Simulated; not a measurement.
Reactions of F₃H₃SSi₂ (`F[SiH2]S[SiH](F)F`).

Program: an electronic-structure code. Geometries: PBE0-D4/def2-TZVP. ΔE: electronic, gas phase. CCSD(T)/CBS is the MP2 limit (def2-TZVPP, def2-QZVPP) plus CCSD(T) − MP2 in def2-TZVPP, frozen cores. This one scheme is used for every species. DFT in def2-TZVPP. B3LYP here is the variant with VWN-RPA as its local correlation; programs differ in this. def2 core potentials past Kr. For Ge, In outer-core shells are correlated without core-valence functions, which leaves a few kJ/mol of doubt a bond. Scalar relativity is left out up to krypton. Each species was taken in one conformer, which may not be the lowest. Close contacts that the SMILES don't draw, and that count in the energies: S···Al 2.54 Å in `[AlH2][O]CS`.

```json
{"reaction": "`F[SiH2]S[SiH](F)F` + `[Cl][In]([Cl])[GeH3]` → `F[SiH](F)S[SiH2]Cl` + `[F][In]([Cl])[GeH3]`", "B3LYP-D4 (kcal/mol)": "22.3", "r2SCAN-D4 (kcal/mol)": "22.0", "HF/CBS(def2) (kcal/mol)": "27.3", "ωB97M-V (kcal/mol)": "22.4"}
{"reaction": "`F[SiH2]S[SiH](F)F` + `CN([SiH3])[SiH2]Cl` → `CN([SiH3])[SiH2]F` + `F[SiH](F)S[SiH2]Cl`", "B3LYP-D4 (kcal/mol)": "-0.4", "r2SCAN-D4 (kcal/mol)": "-0.3", "HF/CBS(def2) (kcal/mol)": "-0.1", "ωB97M-V (kcal/mol)": "-0.5"}
{"reaction": "`F[SiH2]S[SiH](F)F` + `C=CB(N)[SiH3]` → `C=CB(N)[SiH2]F` + `F[SiH](F)S[SiH3]`", "B3LYP-D4 (kcal/mol)": "2.9", "r2SCAN-D4 (kcal/mol)": "3.7", "HF/CBS(def2) (kcal/mol)": "2.1", "ωB97M-V (kcal/mol)": "3.2"}
{"reaction": "`F[SiH2]S[SiH](F)F` + `C#CO` → `C#CO[SiH2]F` + `F[SiH](F)S`", "B3LYP-D4 (kcal/mol)": "-8.7", "r2SCAN-D4 (kcal/mol)": "-7.5", "HF/CBS(def2) (kcal/mol)": "-13.7", "ωB97M-V (kcal/mol)": "-8.1"}
{"reaction": "`F[SiH2]S[SiH](F)F` + `BC(=C)O` → `BC(=C)O[SiH2]F` + `F[SiH](F)S`", "B3LYP-D4 (kcal/mol)": "-7.2", "r2SCAN-D4 (kcal/mol)": "-5.6", "HF/CBS(def2) (kcal/mol)": "-11.5", "ωB97M-V (kcal/mol)": "-6.8"}
{"reaction": "`F[SiH2]S[SiH](F)F` + `[AlH2][O]CS` → `F[SiH](F)C[O][AlH2]` + `F[SiH2]SS`", "B3LYP-D4 (kcal/mol)": "22.0", "r2SCAN-D4 (kcal/mol)": "26.7", "HF/CBS(def2) (kcal/mol)": "21.6", "ωB97M-V (kcal/mol)": "23.6"}
{"reaction": "`F[SiH2]S[SiH](F)F` + `SS` → `F[SiH2]SS` + `F[SiH](F)S`", "B3LYP-D4 (kcal/mol)": "1.8", "r2SCAN-D4 (kcal/mol)": "1.5", "HF/CBS(def2) (kcal/mol)": "3.0", "ωB97M-V (kcal/mol)": "1.3"}
{"reaction": "`F[SiH2]S[SiH](F)F` + `NC[SiH3]` → `F[SiH2]NC[SiH3]` + `F[SiH](F)S`", "B3LYP-D4 (kcal/mol)": "-0.4", "r2SCAN-D4 (kcal/mol)": "1.0", "HF/CBS(def2) (kcal/mol)": "-0.7", "ωB97M-V (kcal/mol)": "-0.2"}
{"reaction": "`F[SiH2]S[SiH](F)F` + `[SiH3]N[SiH](Cl)Cl` → `F[SiH](F)N[SiH](Cl)Cl` + `F[SiH2]S[SiH3]`", "B3LYP-D4 (kcal/mol)": "-4.8", "r2SCAN-D4 (kcal/mol)": "-5.0", "HF/CBS(def2) (kcal/mol)": "-5.2", "ωB97M-V (kcal/mol)": "-4.9"}
{"reaction": "`F[SiH2]S[SiH](F)F` + `C=C[SiH2]O[SiH3]` → `C=C[SiH2]S[SiH](F)F` + `F[SiH2]O[SiH3]`", "B3LYP-D4 (kcal/mol)": "-5.2", "r2SCAN-D4 (kcal/mol)": "-5.0", "HF/CBS(def2) (kcal/mol)": "-4.9", "ωB97M-V (kcal/mol)": "-5.1"}
```

Task: Give the CCSD(T)/CBS values in the same order. (An estimate is asked.)

Result: Computed: 22.7, -0.5, 3.1, -8.8, -7.1, 24.1, 1.2, 0.0, -5.2, -5.3 kcal/mol.

Largest T1 diagnostic: 0.014, for `[F][In]([Cl])[GeH3]`.

Wall times of runs on species here (4 to 13 atoms): PBE0-D4/def2-TZVPP single point (26 runs), 0.45 to 15 s each on 2 to 4 threads, plus one NVIDIA H100 GPU for 2 of the runs; B3LYP-D4/def2-TZVPP single point (26 runs), 0.65 to 18 s each on 2 to 4 threads, plus one NVIDIA H100 GPU for 2 of the runs; wB97M-V/def2-TZVPP single point (26 runs), 1.7 to 36 s each on 2 to 4 threads, plus one NVIDIA H100 GPU for 2 of the runs; CCSD(T)/def2-QZVPP single point (3 runs), 13 to 33 s each on 2 to 4 threads, plus one NVIDIA H100 GPU for one of the runs; PBE0-D4/def2-TZVP relaxation (26 runs), 3.5 s to 2.6 min each on 2 to 4 threads, plus one NVIDIA H100 GPU for 2 of the runs; PBE0-D4/def2-TZVP vibrational analysis (17 runs), 10 s to 8.5 min each on 2 to 4 threads. They ran on various AMD EPYC, Arm Neoverse and Intel Xeon processors (where recorded). Some hosts and some GPUs were shared, so the times are rough. The program was a development build.
